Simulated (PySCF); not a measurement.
C3H5ClGe, SMILES ClC=C=[CH][GeH3]. Atoms are numbered in the order given.

```xyz
10

Cl     3.0918     0.1003    -0.7419
C      1.8978    -0.9182     0.0262
C      0.8097    -0.4394     0.5824
C     -0.3040     0.0230     1.0925
Ge    -1.9297     0.2232     0.0296
H      2.1454    -1.9837     0.0067
H     -0.3324     0.3159     2.1530
H     -3.0511    -0.6155     0.6623
H     -2.3553     1.6991     0.0322
H     -1.6393    -0.2540    -1.3958
```

Geometry: r2SCAN-D4/def2-SVP. The structure was generated by enumeration; whether it is a known compound was not checked.

These are B3LYP/def2-TZVP in PySCF values and carry that method's errors.

ESP charges are fitted to the potential on shells at 1.4 to 2.0 van der Waals radii. Atomic charges (e):

```json
[
 {"atom": "Cl1", "Mulliken": "-0.09", "Löwdin": "0.34", "meta-Löwdin": "-0.05", "IAO": "-0.03", "ESP fit": "-0.04"},
 {"atom": "C2", "Mulliken": "-0.15", "Löwdin": "-0.46", "meta-Löwdin": "-0.17", "IAO": "-0.22", "ESP fit": "-0.30"},
 {"atom": "C3", "Mulliken": "0.03", "Löwdin": "-0.12", "meta-Löwdin": "0.02", "IAO": "0.03", "ESP fit": "0.09"},
 {"atom": "C4", "Mulliken": "-0.23", "Löwdin": "-0.31", "meta-Löwdin": "-0.33", "IAO": "-0.40", "ESP fit": "-0.26"},
 {"atom": "Ge5", "Mulliken": "0.19", "Löwdin": "0.43", "meta-Löwdin": "0.40", "IAO": "0.53", "ESP fit": "0.29"},
 {"atom": "H6", "Mulliken": "0.15", "Löwdin": "0.14", "meta-Löwdin": "0.15", "IAO": "0.18", "ESP fit": "0.22"},
 {"atom": "H7", "Mulliken": "0.14", "Löwdin": "0.15", "meta-Löwdin": "0.14", "IAO": "0.17", "ESP fit": "0.17"},
 {"atom": "H8", "Mulliken": "-0.02", "Löwdin": "-0.06", "meta-Löwdin": "-0.06", "IAO": "-0.09", "ESP fit": "-0.07"},
 {"atom": "H9", "Mulliken": "-0.01", "Löwdin": "-0.06", "meta-Löwdin": "-0.06", "IAO": "-0.09", "ESP fit": "-0.06"},
 {"atom": "H10", "Mulliken": "-0.01", "Löwdin": "-0.05", "meta-Löwdin": "-0.05", "IAO": "-0.08", "ESP fit": "-0.04"}
]
```
